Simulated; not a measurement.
Values are calculated unless marked as measured or tabulated.
Q: The mean radii <r> (bohr) of the occupied orbitals of an atom or ion are listed with their occupations. Code: a radial shooting solver on a logarithmic mesh with Libxc functionals. Model: Dirac Kohn-Sham, PBE, spin-unpolarised, spherical densities, finite nucleus; Fermi nuclear charge, rms radius of each element as measured or else 0.836 A^(1/3) + 0.57 fm.

| orbital | occ. | <r> |
|---|---|---|
| 1s1/2 | 2 | 0.01411 |
| 2s1/2 | 2 | 0.05847 |
| 2p1/2 | 2 | 0.04746 |
| 2p3/2 | 4 | 0.05741 |
| 3s1/2 | 2 | 0.1521 |
| 3p1/2 | 2 | 0.1430 |
| 3p3/2 | 4 | 0.1610 |
| 3d3/2 | 4 | 0.1390 |
| 3d5/2 | 6 | 0.1443 |
| 4s1/2 | 2 | 0.3316 |
| 4p1/2 | 2 | 0.3303 |
| 4p3/2 | 4 | 0.3663 |
| 4d3/2 | 4 | 0.3643 |
| 4d5/2 | 6 | 0.3752 |
| 4f5/2 | 6 | 0.3676 |
| 4f7/2 | 8 | 0.3731 |
| 5s1/2 | 2 | 0.6984 |
| 5p1/2 | 2 | 0.7288 |
| 5p3/2 | 4 | 0.8077 |
| 5d3/2 | 4 | 0.9135 |
| 5d5/2 | 6 | 0.9418 |
| 6s1/2 | 2 | 1.535 |
| 6p1/2 | 2 | 1.712 |
| 6p3/2 | 4 | 1.928 |
| 7s1/2 | 2 | 3.729 |
| 6d3/2 | 1 | 2.797 |

Name the element and its charge. Open shells, if any, fill j = l - 1/2 first.

A: Z = 90, thorium, charge +1: Th+ in [Rn] 6d1 7s2. The 1s radius gives Z: for a bare nucleus <r> = (2 gamma + 1)/(2Z) with gamma = sqrt(1 - (Z/c)^2), 0.01393 bohr for Z = 90, and screening makes it slightly larger (0.01411 here). The occupations add up to 89, and the charge is Z minus that.

The run behind this took 0.27 s of wall time on one thread (processor not recorded).
